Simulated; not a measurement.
Consider the ligand exchange at the Si–N bond: `CN([SiH3])[SiH2]F` + `[NH2][Zn][OH]` → `[NH2][Zn][O][SiH3]` + `CN[SiH2]F`.

Gas-phase electronic energies from the program, PBE0-D4/def2-TZVP geometries. CCSD(T)/CBS is the MP2 limit (def2-TZVPP, def2-QZVPP) plus CCSD(T) − MP2 in def2-TZVPP, frozen cores. Functionals use def2-TZVPP. B3LYP here is the variant with VWN-RPA as its local correlation; programs differ in this. Scalar relativity is left out up to krypton. One conformer a species, not always the lowest.

```json
{"level": "PBE-D4", "ΔE (kJ/mol)": "-48.9", "difference from CCSD(T)/CBS": "9.1"}
{"level": "r2SCAN-D4", "ΔE (kJ/mol)": "-58.5", "difference from CCSD(T)/CBS": "-0.5"}
{"level": "PBE0-D4", "ΔE (kJ/mol)": "-55.5", "difference from CCSD(T)/CBS": "2.5"}
{"level": "B3LYP-D4", "ΔE (kJ/mol)": "-59.0", "difference from CCSD(T)/CBS": "-1.0"}
{"level": "ωB97X-V", "ΔE (kJ/mol)": "-60.2", "difference from CCSD(T)/CBS": "-2.2"}
{"level": "ωB97M-V", "ΔE (kJ/mol)": "-58.4", "difference from CCSD(T)/CBS": "-0.4"}
{"level": "B2PLYP", "ΔE (kJ/mol)": "-64.3", "difference from CCSD(T)/CBS": "-6.3"}
{"level": "PBE", "ΔE (kJ/mol)": "-54.1", "difference from CCSD(T)/CBS": "3.9"}
{"level": "r2SCAN", "ΔE (kJ/mol)": "-59.9", "difference from CCSD(T)/CBS": "-1.9"}
{"level": "PBE0", "ΔE (kJ/mol)": "-60.0", "difference from CCSD(T)/CBS": "-2.0"}
{"level": "B3LYP", "ΔE (kJ/mol)": "-67.3", "difference from CCSD(T)/CBS": "-9.3"}
{"level": "HF/def2-TZVPP", "ΔE (kJ/mol)": "-85.7", "difference from CCSD(T)/CBS": "-27.7"}
{"level": "MP2/def2-TZVPP", "ΔE (kJ/mol)": "-57.2", "difference from CCSD(T)/CBS": "0.8"}
{"level": "SCS-MP2/def2-TZVPP", "ΔE (kJ/mol)": "-62.4", "difference from CCSD(T)/CBS": "-4.4"}
{"level": "CCSD/def2-TZVPP", "ΔE (kJ/mol)": "-63.4", "difference from CCSD(T)/CBS": "-5.4"}
{"level": "CCSD(T)/def2-TZVPP", "ΔE (kJ/mol)": "-59.4", "difference from CCSD(T)/CBS": "-1.4"}
{"level": "HF/def2-QZVPP", "ΔE (kJ/mol)": "-86.2", "difference from CCSD(T)/CBS": "-28.2"}
{"level": "MP2/def2-QZVPP", "ΔE (kJ/mol)": "-56.6", "difference from CCSD(T)/CBS": "1.4"}
{"level": "SCS-MP2/def2-QZVPP", "ΔE (kJ/mol)": "-61.9", "difference from CCSD(T)/CBS": "-3.9"}
{"level": "HF/CBS(def2)", "ΔE (kJ/mol)": "-86.3", "difference from CCSD(T)/CBS": "-28.3"}
{"level": "MP2/CBS(def2)", "ΔE (kJ/mol)": "-55.8", "difference from CCSD(T)/CBS": "2.2"}
{"level": "CCSD/CBS(def2)", "ΔE (kJ/mol)": "-62.0", "difference from CCSD(T)/CBS": "-4.0"}
{"level": "CCSD(T)/CBS", "ΔE (kJ/mol)": "-58.0", "difference from CCSD(T)/CBS": "0"}
```

Largest T1 diagnostic among the species: 0.017.

The D4 term adds +8.3 kJ/mol with B3LYP and +4.5 kJ/mol with PBE0; it sums over pairs of atoms, weighted by their polarisabilities, and B3LYP, whose exchange is more repulsive, gets the larger term. From PBE to PBE0 (25 % exact exchange), in def2-TZVPP and without D4, ΔE moves by −5.9 kJ/mol.

CCSD(T)/CBS has its own doubt, a few kJ/mol, so smaller differences from it don't rank the levels.

Wall-clock times of runs on species here (6 to 13 atoms): PBE-D4/def2-TZVPP single point (4 runs), 2.1 to 3.2 s each; r2SCAN-D4/def2-TZVPP single point (4 runs), 3.4 to 5.5 s each; wB97X-V/def2-TZVPP single point (4 runs), 5.5 to 13 s each; wB97M-V/def2-TZVPP single point (4 runs), 8.5 to 13 s each; PBE0-D4/def2-TZVP relaxation (4 runs), 23 s to 2.1 min each; PBE0-D4/def2-TZVP vibrational analysis (3 runs), 65 s to 3.2 min each. They ran on 2 to 4 threads of various AMD EPYC, Arm Neoverse and Intel Xeon processors (where recorded). Some hosts were shared with other jobs. The program was a development build.
